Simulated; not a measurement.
Born–Oppenheimer molecular dynamics of FH4InO2 (8 atoms, charge 0, multiplicity 1). It starts at the highest image of a converged band, a first-order saddle point between two minima.

Level of theory: RKS LDA/def2-SVP.

```
ensemble                      : NVE (velocity Verlet)
time step                     : 0.5 fs
steps asked                   : 200
starting velocities drawn for : 300 K
seed                          : 6645
```

First frame:

```xyz
8
Properties=species:S:1:pos:R:3
In -0.344 -0.101 -0.240
H 1.513 -0.677 0.387
O -0.328 0.505 -2.114
O -1.797 -1.062 0.679
H 1.378 0.194 0.839
F 0.686 1.217 1.088
H 0.485 1.024 -2.274
H -1.593 -1.100 1.635
```

(1) What does the run give?

(2) What happens to the structure?

(3) How do temperature and energy run in time?

Results:

(1) The run went to its last step.

- steps done: 200
- time covered: 100 fs
- mean temperature over the second half: 396 K
- spread of the potential energy over the second half: 4.2 meV per atom
- mean potential energy of the second half above the start: -9.2 meV per atom

The conserved energy stayed within 0.19 meV per atom of its start (net change 0.14 meV per atom), so the integration is sound. The system heated up, since it started high on the potential surface and ran downhill. A run of 0.1 ps of so small a system gives no equilibrium averages. The orbitals stay closed-shell, which can raise the energy where a bond breaks towards radicals; this wasn't checked here.

(2) The step under study would form In1–F6, H2–H5 and break In1–H2, H5–F6. These pairs go: In1–F6 2.14 → 2.89 Å, H2–H5 0.99 → 1.71 Å, In1–H2 2.04 → 1.70 Å, H5–F6 1.26 → 1.00 Å. In the last frame they stand as before the step (other bonds may differ from the relaxed reactants and products). Also parted: In1–H5 2.05 → 2.54 Å. It ends as FH + H3InO2. Pairs count as bonded within 1.25 times the sum of covalent radii (0.12 Å more for H–H). The details hang on the random start.

(3) 
| time (fs) | T (K) | potential energy less start (eV) | conserved less start (meV/atom) |
| --- | --- | --- | --- |
| 0.0 | 300 | 0.000 | 0.00 |
| 3.0 | 250 | 0.040 | 0.07 |
| 6.0 | 191 | 0.086 | 0.10 |
| 9.0 | 168 | 0.102 | 0.01 |
| 12.0 | 122 | 0.139 | 0.09 |
| 15.0 | 198 | 0.079 | 0.07 |
| 18.0 | 261 | 0.030 | 0.02 |
| 21.0 | 304 | -0.003 | 0.05 |
| 24.0 | 300 | 0.000 | 0.10 |
| 27.0 | 349 | -0.038 | 0.01 |
| 30.0 | 352 | -0.040 | 0.04 |
| 33.0 | 308 | -0.005 | 0.12 |
| 36.0 | 388 | -0.069 | -0.04 |
| 39.0 | 335 | -0.026 | 0.10 |
| 42.0 | 375 | -0.058 | 0.06 |
| 45.0 | 367 | -0.052 | 0.03 |
| 48.0 | 351 | -0.039 | 0.03 |
| 51.0 | 371 | -0.055 | -0.01 |
| 54.0 | 346 | -0.035 | 0.07 |
| 57.0 | 377 | -0.060 | -0.05 |
| 60.0 | 360 | -0.046 | -0.02 |
| 63.0 | 338 | -0.029 | 0.07 |
| 66.0 | 389 | -0.070 | -0.06 |
| 69.0 | 377 | -0.060 | 0.00 |
| 72.0 | 374 | -0.057 | 0.08 |
| 75.0 | 475 | -0.136 | -0.09 |
| 78.0 | 433 | -0.103 | 0.05 |
| 81.0 | 409 | -0.084 | 0.07 |
| 84.0 | 457 | -0.122 | -0.07 |
| 87.0 | 357 | -0.043 | 0.15 |
| 90.0 | 392 | -0.071 | 0.03 |
| 93.0 | 428 | -0.100 | -0.01 |
| 96.0 | 395 | -0.072 | 0.19 |
| 99.0 | 481 | -0.141 | -0.03 |

Time of the run: 100 s on 2 threads of INTEL(R) XEON(R) PLATINUM 8581C CPU @ 2.10GHz (Emerald Rapids) (shared host), peak memory 0.14 GiB.
